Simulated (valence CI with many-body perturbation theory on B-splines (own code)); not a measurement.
**Sensitivity of CI+MBPT for Rn LXXX**

Calculated by configuration interaction combined with many-body perturbation theory (CI+MBPT): five valence electrons over a frozen Dirac-Fock core [He], radial functions for each j: 6 s, 6 p, 5 d, 3 f, 1 g, with the one-electron correlation potential Σ1 (screened to all orders), the two-electron term Σ2, the three-electron term Σ3, Breit, model QED; selected single and double excitations, second order for the rest, scaled by the run's own slope (own B-spline code, finite nucleus).

The last digits are not significant, and no measured levels were compared; by estimate large intervals hold to a few tenths of a per cent, small ones and those within an open d or f shell to about a per cent. Among the levels kept, up to 1800 cm⁻¹ of a level comes from second order outside the variational space, and about a tenth of that is noise between levels of different J, which matters for small intervals.

The reference run has the lowest level (2s^2 2p1/2^2 2p3/2) J=3/2 and an ionisation energy of 22997.0 eV. Its largest variational space holds 9999 state functions.

Levels are named by their leading jj configuration (3d3/2^4 stands for four electrons in 3d with j = 3/2), which in mixed levels can hold well under half, so a name can repeat and another be missing. Letters in brackets count levels of one name in rising energy.

Changed runs:
A. cutoff of virtual states (hartree) 14792 → 23520; logarithmic knot step 0.27 → 0.33
B. cutoff of virtual states (hartree) 14792 → 392000; factor on the speed of light 1 → 100; QED terms on → off
C. screening of Σ1 on → off
D. size limit of the variational space 10000 → 100; second order for the rest on → off (bad on purpose)

Excitation energies of the reference run in eV, and shifts in cm⁻¹:

```tsv
Level	Reference	A	C	D
(2s^2 2p1/2 2p3/2^2) J=3/2	2833.4	+123	-0.1	+2021
(2s^2 2p1/2 2p3/2^2) J=5/2	2855.7	+123	-0.1	-1494
(2s^2 2p1/2 2p3/2^2) J=1/2	2924.5	+124	-0.2	+876
(2s 2p1/2^2 2p3/2^2) J=5/2	3277.3	+317	-0.6	+4372
(2s 2p1/2^2 2p3/2^2) J=1/2	3409.5	+319	-0.6	+9708
(2s 2p1/2^2 2p3/2^2) J=3/2	3410.7	+321	-0.6	+8917
(2s^2 2p3/2^3) J=3/2	5766.8	+249	-0.3	+1780
(2s 2p1/2 2p3/2^3) J=3/2 [a]	6147.1	+427	-0.7	+3275
(2s 2p1/2 2p3/2^3) J=5/2	6190.6	+433	-0.7	+3905
(2s 2p1/2 2p3/2^3) J=1/2	6277.8	+437	-0.8	+2773
(2s 2p1/2 2p3/2^3) J=3/2 [b]	6283.2	+435	-0.8	+9426
(2p1/2^2 2p3/2^3) J=3/2	6773.0	+587	-1.2	+21515
Ionisation energy (eV)	22997.0	+0.0069	-0.0008	-2.2
```

Run B ends with another lowest level, (2s^2 2p1/2 2p3/2^2) J=3/2, and an ionisation energy of 22648.3 eV.

Timing: 5 timed runs behind this needed 2.3 to 26 s of wall time each (median 11 s), on one thread of Arm Neoverse V1. The hosts were shared with other jobs.
